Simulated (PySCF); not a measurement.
Identify the unknown among the candidates.

All candidates are C4H9NOSi.

* Polarisability: 83.4 au [CAM-B3LYP/def2-SVPD]
* UV, first state: lowest singlet excitation: 7.40 eV (167 nm, f = 0.000) [TDDFT CAM-B3LYP/def2-SVPD]
* Dipole: 3.34 D [CAM-B3LYP/def2-SVPD]
* Rotational structure: rotational constants A, B, C: 3.117, 1.170, 1.170 GHz [PBE0-D3(BJ)/def2-SVP]
* 13C NMR: chemical shifts (computed TMS as zero) by class: 125.2 (1 C), 1.4 (3 C) ppm [GIAO B3LYP/pcSseg-1]
* Triplet: lowest triplet excitation (Tamm–Dancoff): 6.66 eV [TDA CAM-B3LYP/def2-SVPD]
* XPS: Si2p3/2 106.9, C1s 290.2 (×3), C1s 294.4, N1s 405.0, O1s 538.9, Si1s 1846.9 eV [ΔSCF SCAN, pcX-2 on the ionised atom, pcseg-1 elsewhere, spin-free X2C, 2p3/2 from a spin–orbit splitting computed afterwards within the 2p shell]

Gas-phase values; electronic properties from PySCF, density fitting. Levels stand in brackets. Isolated species at its PBE0-D3(BJ)/def2-SVP geometry, gas phase. NMR values are class means; diastereotopic atoms form classes of their own.

Problem. Which candidate is it?
A. `C=N[C@H]1CC[SiH2]O1`
B. `C[Si](C)(C)N=C=O`
C. `O=CN1CCC[SiH2]1`

Solution. B. It is `C[Si](C)(C)N=C=O`. 4 carbons fall into 2 classes; from least to most shielded: carbon bonded to N and O (125.2 ppm), carbon bonded to Si and 3 H (1.4 ppm, 3 C). The core levels belong to: Si2p3/2 106.9 eV, silicon bonded to 3 C and N; C1s 290.2 eV, carbon bonded to Si and 3 H; C1s 294.4 eV, carbon bonded to N and O; N1s 405.0 eV, nitrogen bonded to C and Si; O1s 538.9 eV, oxygen bonded to C; Si1s 1846.9 eV, silicon bonded to 3 C and N. The optimised geometry has point group C3v and is a prolate symmetric top.

The others, at the same levels:
- `O=CN1CCC[SiH2]1` fails: its computed core binding energies are Si2p3/2 107.0, C1s 290.4, C1s 291.1, C1s 292.0, C1s 293.4, N1s 405.0, O1s 536.9, Si1s 1846.8 eV, rotational constant A is 4.045 GHz (against 3.117 GHz) and smallest rotational constant is 1.305 GHz (against 1.170 GHz).
- `C=N[C@H]1CC[SiH2]O1` fails: its computed core binding energies are Si2p3/2 107.1, C1s 290.3, C1s 290.8, C1s 291.5, C1s 292.7, N1s 404.8, O1s 537.7, Si1s 1847.0 eV, rotational constant A is 3.501 GHz (against 3.117 GHz) and smallest rotational constant is 1.666 GHz (against 1.170 GHz).

Timing: 8 timed runs behind this (inputs of 16 atoms) needed 46 s to 5.2 min of wall time each (median 2.3 min), on one thread of Arm Neoverse V2 or Intel Xeon at 2.5 GHz. For example: B3LYP/pcSseg-1 NMR shielding, 49 s; TDDFT CAM-B3LYP/def2-SVPD, 2 min; PBE0-D3(BJ)/def2-SVP geometry optimisation (3 runs), 46 s to 5.2 min each. This isn't a like-for-like benchmark. The hosts were shared, so the times are rough.
